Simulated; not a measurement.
Born–Oppenheimer molecular dynamics of C$_{3}$H$_{8}$OSi (13 atoms, charge 0, multiplicity 1). It starts from a relaxed structure.

Level of theory: UKS LDA/STO-3G.

```json
{
  "ensemble": "NVT, Nosé–Hoover chain",
  "time step": "1 fs",
  "steps asked": "340",
  "set temperature": "400 K",
  "thermostat": "time constant 100 fs, chain length 3 (defaults)",
  "seed": "325643"
}
```

Frames 2 fs apart, positions in Å, forces in eV/Å.

Velocities at 90 fs (Å/ps):

```
C 4.80 1.19 1.77
Si -0.04 -1.68 -1.06
O -1.56 2.10 0.24
C 4.49 6.29 -5.02
C -4.70 -2.50 1.74
H -28.96 3.19 1.28
H 2.64 -2.43 -1.57
H -1.39 6.51 17.71
H 1.24 -3.33 -0.98
H -6.29 -23.35 7.70
H -8.48 -3.62 20.23
H -28.62 -19.56 -11.04
H 41.05 -3.21 10.48
```

```xyz
13
Properties=species:S:1:pos:R:3:forces:R:3 time_fs=90 energy_less_start_eV=0.313 T=273
C -1.850 0.384 0.355 0.23 -0.23 -0.58
Si -0.102 -0.263 0.403 0.05 -0.20 0.40
O 0.071 -1.047 1.928 0.30 0.32 -0.38
C 0.940 -0.598 -1.108 -1.20 0.09 1.53
C 1.204 0.776 -0.343 0.90 -0.71 -1.14
H -2.327 0.233 1.335 -0.02 0.09 -0.15
H -2.448 -0.093 -0.433 -0.11 -0.11 0.18
H -1.804 1.451 0.107 -0.16 0.13 0.23
H 1.091 -1.036 2.089 -0.16 -0.10 -0.10
H 0.385 -0.562 -2.024 -0.33 0.34 -1.05
H 1.703 -1.368 -1.146 0.50 -0.07 0.20
H 1.002 1.663 -1.008 0.51 -0.58 1.12
H 2.214 0.655 0.114 -0.52 1.02 -0.28
13
Properties=species:S:1:pos:R:3:forces:R:3 time_fs=92 energy_less_start_eV=0.462 T=178
C -1.840 0.386 0.358 -0.78 -0.19 0.02
Si -0.102 -0.266 0.401 0.05 -0.32 0.60
O 0.068 -1.043 1.928 0.38 0.25 -0.31
C 0.947 -0.585 -1.115 -1.46 -0.69 1.41
C 1.197 0.769 -0.341 2.76 -1.03 -0.18
H -2.382 0.241 1.331 0.64 0.03 -0.72
H -2.444 -0.098 -0.433 0.10 0.17 0.22
H -1.810 1.466 0.146 -0.10 -0.08 0.02
H 1.090 -1.044 2.085 -0.19 -0.09 -0.10
H 0.367 -0.601 -2.029 0.05 0.47 -0.71
H 1.696 -1.376 -1.103 0.38 0.08 0.07
H 0.955 1.616 -1.010 0.53 0.27 0.75
H 2.274 0.669 0.125 -2.33 1.13 -1.06
13
Properties=species:S:1:pos:R:3:forces:R:3 time_fs=94 energy_less_start_eV=0.405 T=217
C -1.833 0.388 0.361 -0.99 0.14 -0.02
Si -0.102 -0.270 0.400 0.03 -0.29 0.68
O 0.066 -1.038 1.928 0.12 0.17 -0.29
C 0.950 -0.575 -1.119 -1.68 -1.66 0.50
C 1.198 0.760 -0.339 2.09 -1.10 0.05
H -2.414 0.250 1.302 0.72 -0.19 -0.27
H -2.436 -0.098 -0.424 0.09 0.26 -0.05
H -1.820 1.478 0.186 -0.01 -0.24 -0.21
H 1.082 -1.056 2.078 0.10 -0.10 -0.04
H 0.351 -0.623 -2.059 0.85 0.56 0.37
H 1.702 -1.381 -1.056 -0.06 0.47 -0.14
H 0.927 1.579 -0.983 0.21 1.22 0.06
H 2.252 0.726 0.098 -1.48 0.76 -0.65
13
Properties=species:S:1:pos:R:3:forces:R:3 time_fs=96 energy_less_start_eV=0.380 T=239
C -1.829 0.390 0.364 -0.47 0.39 -0.58
Si -0.102 -0.275 0.400 0.04 -0.11 0.61
O 0.065 -1.032 1.926 0.00 0.05 -0.19
C 0.947 -0.570 -1.120 -1.41 -1.94 0.43
C 1.206 0.747 -0.338 -1.43 -0.13 -1.35
H -2.421 0.251 1.264 0.26 -0.45 0.79
H -2.425 -0.088 -0.418 -0.05 0.17 -0.43
H -1.829 1.481 0.218 0.09 -0.15 -0.39
H 1.077 -1.072 2.069 0.23 -0.11 -0.01
H 0.366 -0.624 -2.079 0.99 0.55 0.57
H 1.708 -1.369 -1.014 -0.20 0.46 -0.32
H 0.907 1.585 -0.952 0.02 0.89 0.09
H 2.179 0.813 0.048 1.90 0.37 0.77
13
Properties=species:S:1:pos:R:3:forces:R:3 time_fs=98 energy_less_start_eV=0.338 T=272
C -1.826 0.393 0.365 -0.29 0.19 -0.73
Si -0.102 -0.279 0.400 0.04 0.13 0.47
O 0.063 -1.026 1.924 0.27 -0.12 0.00
C 0.939 -0.570 -1.120 -0.78 -1.41 1.22
C 1.209 0.734 -0.341 -2.01 1.42 -1.64
H -2.416 0.236 1.254 0.07 -0.51 1.05
H -2.416 -0.071 -0.428 -0.09 0.12 -0.47
H -1.836 1.479 0.236 0.16 0.13 -0.40
H 1.081 -1.093 2.059 -0.04 -0.09 -0.05
H 0.418 -0.604 -2.079 0.39 0.40 -0.33
H 1.706 -1.340 -0.984 0.09 -0.05 -0.39
H 0.889 1.624 -0.916 -0.03 -0.20 0.36
H 2.171 0.915 0.025 2.22 -0.02 0.91
13
Properties=species:S:1:pos:R:3:forces:R:3 time_fs=100 energy_less_start_eV=0.309 T=296
C -1.824 0.396 0.364 -0.81 -0.25 -0.18
Si -0.102 -0.284 0.402 -0.01 0.37 0.31
O 0.062 -1.020 1.922 0.47 -0.30 0.19
C 0.929 -0.576 -1.116 -0.32 -0.74 1.53
C 1.207 0.725 -0.349 1.23 3.09 0.03
H -2.407 0.202 1.280 0.46 -0.22 0.03
H -2.409 -0.049 -0.454 0.02 0.14 -0.09
H -1.836 1.482 0.239 0.16 0.21 -0.22
H 1.083 -1.117 2.047 -0.26 -0.05 -0.08
H 0.485 -0.569 -2.091 -0.12 0.19 -1.02
H 1.708 -1.313 -0.969 0.40 -0.51 -0.34
H 0.868 1.656 -0.868 -0.14 -0.75 0.18
H 2.239 1.014 0.032 -1.08 -1.17 -0.33
13
Properties=species:S:1:pos:R:3:forces:R:3 time_fs=102 energy_less_start_eV=0.403 T=238
C -1.825 0.399 0.362 -0.94 -0.34 0.10
Si -0.102 -0.288 0.404 -0.03 0.65 0.12
O 0.062 -1.016 1.921 0.26 -0.41 0.29
C 0.918 -0.584 -1.107 0.00 -0.41 0.11
C 1.209 0.725 -0.357 2.30 3.03 1.23
H -2.382 0.160 1.309 0.58 0.15 -0.79
H -2.402 -0.022 -0.484 0.08 0.09 0.29
H -1.831 1.492 0.234 0.12 -0.05 0.08
H 1.077 -1.143 2.033 -0.06 -0.06 -0.04
H 0.550 -0.526 -2.138 0.02 -0.08 -0.01
H 1.724 -1.303 -0.966 0.16 -0.38 -0.30
H 0.842 1.662 -0.813 -0.34 -0.46 -0.36
H 2.272 1.071 0.029 -2.14 -1.72 -0.72
13
Properties=species:S:1:pos:R:3:forces:R:3 time_fs=104 energy_less_start_eV=0.341 T=280
C -1.829 0.401 0.360 -0.19 -0.09 -0.27
Si -0.102 -0.291 0.406 0.03 0.98 -0.15
O 0.063 -1.012 1.920 -0.04 -0.46 0.34
C 0.907 -0.593 -1.098 0.76 -0.13 -1.38
C 1.217 0.735 -0.361 0.66 1.35 1.30
H -2.335 0.122 1.310 0.07 0.27 -0.56
H -2.392 0.009 -0.504 -0.06 -0.11 0.34
H -1.821 1.500 0.232 0.06 -0.29 0.33
H 1.068 -1.172 2.017 0.21 -0.11 0.01
H 0.616 -0.486 -2.186 0.00 -0.39 1.21
H 1.746 -1.308 -0.975 -0.39 0.08 -0.21
H 0.803 1.651 -0.772 -0.48 0.12 -0.80
H 2.228 1.066 0.001 -0.64 -1.23 -0.18
13
Properties=species:S:1:pos:R:3:forces:R:3 time_fs=106 energy_less_start_eV=0.462 T=203
C -1.833 0.403 0.357 0.91 0.09 -0.87
Si -0.102 -0.293 0.407 0.17 1.25 -0.47
O 0.064 -1.009 1.920 0.06 -0.54 0.42
C 0.898 -0.603 -1.093 1.47 0.35 -1.45
C 1.227 0.750 -0.361 -3.60 -0.58 0.02
H -2.286 0.094 1.292 -0.69 0.11 0.35
H -2.385 0.035 -0.512 -0.28 -0.33 0.11
H -1.808 1.498 0.242 -0.01 -0.13 0.44
H 1.066 -1.205 2.001 0.08 -0.08 0.01
H 0.682 -0.461 -2.190 -0.45 -0.52 1.10
H 1.753 -1.310 -0.992 -0.54 0.21 0.01
H 0.747 1.643 -0.759 -0.05 0.05 -0.71
H 2.167 1.015 -0.032 2.93 0.11 1.06
13
Properties=species:S:1:pos:R:3:forces:R:3 time_fs=108 energy_less_start_eV=0.455 T=206
C -1.835 0.405 0.352 1.25 -0.28 -0.68
Si -0.101 -0.293 0.408 0.24 1.30 -0.69
O 0.065 -1.007 1.921 0.33 -0.65 0.46
C 0.894 -0.611 -1.093 1.53 0.86 -0.16
C 1.226 0.763 -0.361 -3.16 -0.82 0.10
H -2.262 0.070 1.285 -0.89 0.10 0.51
H -2.388 0.049 -0.515 -0.35 -0.35 -0.04
H -1.796 1.492 0.269 -0.08 0.26 0.36
H 1.067 -1.241 1.985 -0.22 0.01 -0.01
H 0.730 -0.454 -2.156 -1.02 -0.36 -0.36
H 1.742 -1.305 -1.008 -0.08 -0.12 0.28
H 0.689 1.636 -0.773 0.72 -0.23 -0.37
H 2.204 0.964 -0.029 1.73 0.28 0.61
13
Properties=species:S:1:pos:R:3:forces:R:3 time_fs=110 energy_less_start_eV=0.521 T=166
C -1.832 0.406 0.345 0.65 -0.77 0.28
Si -0.100 -0.291 0.409 0.19 1.14 -0.67
O 0.067 -1.007 1.923 0.29 -0.62 0.37
C 0.894 -0.617 -1.093 1.12 1.23 0.78
C 1.216 0.773 -0.361 0.47 -0.93 1.08
H -2.270 0.051 1.294 -0.45 0.37 -0.33
H -2.404 0.051 -0.519 -0.14 -0.12 0.10
H -1.787 1.495 0.310 -0.15 0.27 0.17
H 1.060 -1.277 1.969 -0.20 0.03 0.00
H 0.741 -0.462 -2.135 -1.26 -0.20 -1.32
H 1.728 -1.304 -1.014 0.44 -0.47 0.42
H 0.657 1.622 -0.803 1.08 -0.05 -0.23
H 2.301 0.924 -0.005 -2.04 0.11 -0.65
13
Properties=species:S:1:pos:R:3:forces:R:3 time_fs=112 energy_less_start_eV=0.520 T=171
C -1.828 0.404 0.338 -0.06 -0.57 0.87
Si -0.099 -0.288 0.408 0.09 0.89 -0.46
O 0.069 -1.009 1.927 -0.03 -0.43 0.19
C 0.898 -0.619 -1.090 0.82 1.18 -0.22
C 1.206 0.781 -0.357 1.62 -1.50 1.06
H -2.295 0.045 1.292 -0.02 0.44 -0.79
H -2.426 0.048 -0.520 0.17 0.18 0.24
H -1.784 1.506 0.357 -0.21 -0.22 -0.10
H 1.047 -1.313 1.952 0.12 -0.05 0.02
H 0.705 -0.477 -2.158 -0.88 -0.34 -0.04
H 1.728 -1.321 -1.005 0.26 -0.23 0.29
H 0.665 1.606 -0.841 0.99 0.32 -0.21
H 2.330 0.888 -0.002 -2.85 0.33 -0.85
```

Of the whole run (340 fs, mean temperature of the second half 366 K): The conserved energy stayed within 2.1 meV per atom of its start (net change 2 meV per atom), so the integration is sound. A run of 0.34 ps of so small a system gives no equilibrium averages. Limits of this set-up: minimal basis.

The run took 13 min on 1 thread of Arm Neoverse V1 (shared host), peak memory 0.1 GiB.
